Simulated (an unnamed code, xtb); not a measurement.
## Two structures of CH5AuSi2

Structure I is a singlet given by its coordinates and structure II is a singlet given by its coordinates. Both are isolated molecules in the gas phase, relaxed with PBE-D3(BJ)/def2-SVP.

I (Å):

```xyz
9

C    -2.0311   -0.6774   -0.6450
Au   -0.9013   -4.7303    0.2604
Si   -0.2134   -1.0886   -0.3264
Si    0.3523   -2.8892    0.8268
H    -2.6347   -1.6062   -0.6520
H    -2.4285    0.0108    0.1286
H    -2.1426   -0.1808   -1.6311
H     0.5873    0.1650   -0.0541
H     1.8343   -3.1904    0.8049
```

Close contacts (Å): C1–Si3 1.89, Au2–Si4 2.30, Si3–Si4 2.21, C1–H5 1.11, C1–H6 1.11, C1–H7 1.11, Si3–H8 1.51, Si4–H9 1.51.

II (Å):

```xyz
9

C    -1.8461   -1.4361   -0.4468
Au    1.3336   -0.9509   -0.6499
Si   -0.7925    0.2477   -0.3508
Si   -0.3897   -2.5551   -0.1330
H    -2.3025   -1.5912   -1.4426
H    -2.6063   -1.4761    0.3577
H    -0.6486    0.2126    1.1940
H    -0.2251   -3.0393    1.2739
H    -0.1084   -3.6169   -1.1578
```

Close contacts (Å): C1–Si3 1.99, C1–Si4 1.86, Au2–Si3 2.46, Au2–Si4 2.41, C1–H5 1.11, C1–H6 1.11, Si3–H7 1.55, Si4–H8 1.50, Si4–H9 1.50.

Problem. Estimate which is lower in electronic energy at CCSD(T)/def2-SVP + ΔMP2/def2-TZVPP, and by roughly how much.

Solution. The CCSD(T)/def2-SVP + ΔMP2/def2-TZVPP calculation puts structure II lower, by 44.8 kJ/mol.

The same difference at several levels:

```csv
level,geometry,E(II) − E(I) (kJ/mol),departure from the last row (kJ/mol),"job, with rough time for the two"
GFN2-xTB,GFN2-xTB,+4.6,+49.4,optimisation
r2SCAN-D4/def2-SVP,GFN2-xTB,−48.0,−3.2,"single point, 5.3 s"
PBE-D3(BJ)/def2-SVP,PBE-D3(BJ)/def2-SVP,−27.3,+17.5,"optimisation, 50 s"
HF/def2-SVP,PBE-D3(BJ)/def2-SVP,−2.3,+42.5,part of the CCSD(T) run
MP2/def2-SVP,PBE-D3(BJ)/def2-SVP,−41.3,+3.5,part of the CCSD(T) run
CCSD(T)/def2-SVP,PBE-D3(BJ)/def2-SVP,−19.5,+25.3,single point
CCSD(T)/def2-SVP + ΔMP2/def2-TZVPP,PBE-D3(BJ)/def2-SVP,−44.8,,"single point, 48 s"
```

GFN2-xTB puts the two in the other order. The largest departure from CCSD(T)/def2-SVP + ΔMP2/def2-TZVPP is that of GFN2-xTB, 49.4 kJ/mol. The last row adds to CCSD(T) the change of the MP2 difference between the two basis sets, here −25.3 kJ/mol, a large step that makes the value less sure.

With harmonic frequencies from PBE-D3(BJ)/def2-SVP (ideal gas, rigid rotor, one conformer each, 298.15 K, 1 atm): the zero-point term adds −4.8 kJ/mol; ΔH is −52.3 and ΔG −43.2 kJ/mol.

The T1 diagnostic of structures I and II is large, so the coupled-cluster value is less sure. The correlated steps freeze 11 core orbitals; the last core shell of Au is correlated, in a basis made for valence electrons. Atoms past krypton carry core potentials in the def2 sets and no spin–orbit term is included. Run with the unnamed code, xtb 6.7.1; the last row on 2 threads of Intel(R) Xeon(R) Processor @ 2.70GHz on a shared host.
